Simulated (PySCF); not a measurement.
From one molecule to another.

First species: C₇H₉F₃S.
SMILES: `C[C@@H]1CC(=S)C[C@@H]1C(F)(F)F`

Second species: C7H16N2.
SMILES: `CCNN1CCCCC1`

Levels: PBE0/pcSseg-1 for HOMO energy, LUMO energy and HOMO–LUMO gap. Geometries: GFN2-xTB. Each structure is a single optimised conformer of the isolated species, non-relativistic unless stated; the electronic structure was computed with PySCF and density fitting.

Values for the first species:

- HOMO energy: -6.51 eV
- LUMO energy: -2.23 eV
- HOMO–LUMO gap: 4.28 eV

Task: Estimate the same properties for the second species, and the change in each.

Result: 
```json
{"property": "HOMO energy", "first": "-6.51 eV", "second": "-6.41 eV", "second less first": "+0.10 eV"}
{"property": "LUMO energy", "first": "-2.23 eV", "second": "1.54 eV", "second less first": "+3.77 eV"}
{"property": "HOMO–LUMO gap", "first": "4.28 eV", "second": "7.95 eV", "second less first": "+3.67 eV"}
```

Cost: of two timed runs behind this (PBE0/pcSseg-1 NMR shielding; inputs of 20 to 25 atoms), the shorter took 57 s of wall time and the longer 2.4 min, on one thread (processor not recorded).
